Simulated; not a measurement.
A set of 12 reactions (group exchange), with CCSD(T)/CBS values in kJ/mol:

```
                                                                  reaction     ΔE
`[CH3][Al]1[CH2]O[SiH2]1` + `BC(=C)C` → `C=C(C)BC` + `[CH2]1O[SiH2][AlH]1`   -3.4
                     `NBO[SiH2]Cl` + `FC(F)Cl` → `NBO[SiH2]F` + `FC(Cl)Cl`  -29.9
 `[CH3][GeH]([NH2])[F]` + `C=CC(C)Cl` → `[NH2][GeH]([F])[Cl]` + `C=CC(C)C`  -87.1
                    `[CH3][AlH][SH]` + `[SnH4]` → `[CH3][AlH][SnH3]` + H₂S   75.8
                     `CC(=N)[SiH3]` + `C=NC=N` → `N=C[SiH3]` + `C=NC(C)=N`    3.9
                   `[NH2][Y]([OH])[OH]` + CH₄ → `[CH3][Y]([OH])[OH]` + NH₃  124.7
                     `O[SiH2][SiH](F)Cl` + CH₄ → `C[SiH2][SiH](F)Cl` + H₂O   81.5
                  `C#C[Si](Cl)(Cl)Cl` + `C#C` → `C#C[Si](Cl)(Cl)C#C` + HCl   56.9
                   `F[SiH]1[SiH2][Se]1` + CH₄ → `C[SiH]1[SiH2][Se]1` + H–F  122.3
                       `B[CH]([SiH3])[ZnH]` + CH₄ → `B[CH](C)[ZnH]` + SiH₄   74.2
    `[OH][Al]([OH])[SiH3]` + `BC(=C)O` → `C=C(O)B[SiH3]` + `[OH][AlH][OH]`   23.0
                                   `NB(Cl)CO` + `C=C` → `C=CB(Cl)CO` + NH₃  109.2
```

Gas-phase electronic energies from the program, PBE0-D4/def2-TZVP geometries. CCSD(T)/CBS adds triple-zeta CCSD(T) − MP2 to the extrapolated MP2 energy (def2 sets, frozen cores). This one scheme is used for every species. DFT in def2-TZVPP. B3LYP here is the variant with VWN-RPA as its local correlation; programs differ in this. Elements past krypton have def2 core potentials. For Ge, Se, Sn, Y outer-core shells are correlated without core-valence functions, which leaves a few kJ/mol of doubt a bond. Scalar relativity is left out up to krypton. One conformer a species, not always the lowest.

Problem. Give the mean, mean absolute and largest difference (level minus CCSD(T)/CBS, kJ/mol) for: PBE0-D4, B3LYP-D4, ωB97M-V, B2PLYP, r2SCAN, PBE0, B3LYP, HF/def2-TZVPP, MP2/def2-TZVPP, SCS-MP2/def2-TZVPP, CCSD/def2-TZVPP, HF/def2-QZVPP, SCS-MP2/def2-QZVPP, MP2/CBS(def2). (Estimate.)

Solution. The calculation gave: 
```
             level  mean  mean absolute  largest
           PBE0-D4  -0.2            3.2     13.5
          B3LYP-D4   2.3            3.3      8.9
           ωB97M-V   1.8            3.6      8.9
            B2PLYP   3.1            4.0     11.7
            r2SCAN   3.0            4.0     10.4
              PBE0   0.7            3.0     13.0
             B3LYP   3.9            5.1     16.5
     HF/def2-TZVPP   6.6            9.2     22.8
    MP2/def2-TZVPP   0.4            2.5      7.6
SCS-MP2/def2-TZVPP   1.3            3.1      7.2
   CCSD/def2-TZVPP   0.8            2.7      5.6
     HF/def2-QZVPP   6.5            9.2     24.7
SCS-MP2/def2-QZVPP   1.2            2.9      6.4
     MP2/CBS(def2)   0.2            2.3      4.7
```

The largest T1 diagnostic in the set is 0.014, for `B[CH]([SiH3])[ZnH]` (customary mark 0.02).

CCSD(T)/CBS is a level of theory with its own doubt, and the functionals carry their triple-zeta basis error, so these figures describe this set and don't rank the functionals.

Wall-clock times of runs on species here (2 to 15 atoms): PBE0-D4/def2-TZVPP single point (44 runs), 0.15 to 17 s each on 2 to 4 threads; B97M-V/def2-TZVPP single point (31 runs), 0.45 to 30 s each on 2 to 4 threads; CCSD(T)/def2-QZVPP single point (13 runs), 0.75 to 23 s each on 2 to 4 threads, plus one NVIDIA H100 GPU for 4 of the runs; MP2/def2-QZVPP single point (29 runs), 8.5 to 77 s each on 2 to 4 threads; PBE0-D4/def2-TZVP relaxation (44 runs), 0.6 s to 3.4 min each on 2 to 4 threads, plus one NVIDIA H100 GPU for one of the runs; CCSD(T)/def2-TZVPP single point (42 runs), 0.25 s to 17 min each on 2 to 4 threads, plus one NVIDIA H100 GPU for one of the runs. They ran on various AMD EPYC, Arm Neoverse and Intel Xeon processors (where recorded). Some hosts and some GPUs were shared, so the times are rough. The program was a development build.
